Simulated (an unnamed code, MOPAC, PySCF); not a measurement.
Constitutional and geometric isomers with formula C2H6OSi. Gas-phase values, no solvent. One relaxed conformer stands for each flexible species; it need not be the lowest. Strings in code marks are SMILES.

Quantity: vertical ionisation energy (energy after one electron is removed minus that of the parent at the parent's geometry), in eV. The restricted reference of `C=[SiH]CO`, `COC=[SiH2]` and `CC(O)=[SiH2]` is unstable towards unrestricted orbitals.

Level 1: frozen-core CCSD(T)/cc-pVTZ // B3LYP-D3(BJ)/def2-TZVP (unnamed code)
Level 2: minus the HOMO energy of B3LYP-D3(BJ)/def2-TZVP (PySCF)
Level 3: minus the HOMO energy of HF/3-21G // B3LYP-D3(BJ)/def2-TZVP (PySCF)
Level 4: minus the HOMO energy of PM7 // B3LYP-D3(BJ)/def2-TZVP (MOPAC)

| species | level 2 | level 3 | level 4 |
|---|---|---|---|
| `COC=[SiH2]` (C–O–C–Si torsion 0°) | 5.52 | 7.60 | 8.54 |
| `CC(O)=[SiH2]` (Si–C–O–H torsion 17°) | 5.50 | 7.46 | 8.36 |
| `C=[SiH]CO` (C–Si–C–O torsion -4°, Si–C–O–H torsion -49°) | 6.27 | 8.52 | 9.54 |

### Question
What does level 1 give for each, and how far do the other levels lie from it on average?

### Answer

- `COC=[SiH2]` (C–O–C–Si torsion 0°): 7.83
- `CC(O)=[SiH2]` (Si–C–O–H torsion 17°): 7.85
- `C=[SiH]CO` (C–Si–C–O torsion -4°, Si–C–O–H torsion -49°): 8.62
Mean absolute difference from level 1, which has limits of its own, over these rows (drawn at random from the members that have all these levels): level 2 2.33 eV, level 3 0.237 eV, level 4 0.72 eV.
